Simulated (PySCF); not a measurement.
Estimate the missing entries of this data sheet.

Species: C2F6S.
Z-matrix (Å and degrees, GFN2-xTB geometry), rows numbered from 1:
```
F 
C   1  1.3245
F   2  1.3210  1  108.64
F   2  1.3244  1  108.08  3  -117.44
S   2  1.8513  1  111.61  3   119.50
C   5  1.8511  2   97.62  1    47.56
F   6  1.3244  5  111.61  2   -72.81
F   6  1.3246  5  111.56  2    48.21
F   6  1.3211  5  108.40  2   167.86
```

```json
{"property": "point group of the GFN2-xTB geometry", "level": "GFN2-xTB", "value": "?"}
{"property": "rotational constants A, B, C of the GFN2-xTB geometry", "level": "GFN2-xTB", "value": "2.559, 0.975, 0.934 GHz"}
{"property": "dipole moment", "level": "PBE0/pcSseg-1", "value": "?"}
{"property": "HOMO energy", "level": "PBE0/pcSseg-1", "value": "?"}
{"property": "LUMO energy", "level": "PBE0/pcSseg-1", "value": "-0.97 eV"}
{"property": "13C chemical shifts (computed TMS as zero) by class", "level": "GIAO PBE0/pcSseg-1", "value": "?"}
{"property": "isotropic shieldings of nuclei other than C and H, by class", "level": "GIAO PBE0/pcSseg-1", "value": "219 (F1/F3/F4/F7/F8/F9), 251 (S5) ppm"}
```

The electronic properties come from PySCF, for the isolated species, density fitting. NMR classes are plain means over equivalent atoms (diastereotopic ones count apart unless rotation or inversion swaps them), as if these changed places fast; in this geometry the members of some classes differ.

(1) The 13C chemical shifts (computed TMS as zero) by class?

(2) Give the point group of the GFN2-xTB geometry.

(3) The HOMO energy?

(4) Give the dipole moment.

## Answers

(1) 138.9 (C2/C6) ppm.

(2) C2.

(3) -8.68 eV.

(4) 0.59 D.

The dipole matches unit charges of opposite sign 0.12 Å apart (1 e·Å = 4.8032 D). The rotational constants make it an asymmetric top with κ = (2B − A − C)/(A − C) = -0.95, nearer the prolate limit (−1). With B = h/(8π²I), that is 505.379 GHz u Å² over I, the principal moments of inertia are 197.5, 518.3 and 541.2 u Å² (most abundant isotopes). Point group C2 permits a dipole; with 0.59 D the species has a pure rotational spectrum.

Time and hardware: the PBE0/pcSseg-1 NMR shielding run behind this (9 atoms in its input) took 18 s on one thread (processor not recorded).
